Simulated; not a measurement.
Values are calculated unless marked as measured or tabulated.
All-electron atom: Sg3+ in [Rn] 5f14 6d3. Code: a radial shooting solver on a logarithmic mesh with Libxc functionals. Model: Dirac Kohn-Sham, LDA (Slater exchange, Perdew-Wang correlation), spin-unpolarised, spherical densities, finite nucleus; open shells fill j = l - 1/2 first; Fermi nuclear charge, rms radius 5.97 fm (estimated from 0.836 A^(1/3) + 0.57 fm).

Spin-orbit splittings of the eigenvalues, e(l+1/2) - e(l-1/2), with zeta = 2 splitting/(2l+1) and mean radii in bohr:

shell  occ.  splitting (eV)  zeta (eV)  <r> j=l-1/2  <r> j=l+1/2
2p        6            7962       5308      0.03524      0.04758
3p        6            1900       1267       0.1093       0.1313
3d       10               ?          ?       0.1122       0.1184
4p        6           529.4      352.9       0.2489       0.2900
4d       10           90.26      36.10       0.2822       0.2935
4f       14           25.91      7.403       0.2738       0.2792
5p        6           145.2      96.80       0.5175       0.6018
5d       10           21.09      8.435       0.6468       0.6741
5f       14           3.717      1.062       0.8518       0.8756
6p        6           25.41      16.94        1.179        1.429
6d        3           1.873     0.7491        1.930        2.034

Estimate the 3d splitting.

Answer. 346.8 eV (zeta = 138.7 eV).

Time and hardware: the run behind this took 0.27 s (wall time) on one thread (processor not recorded).
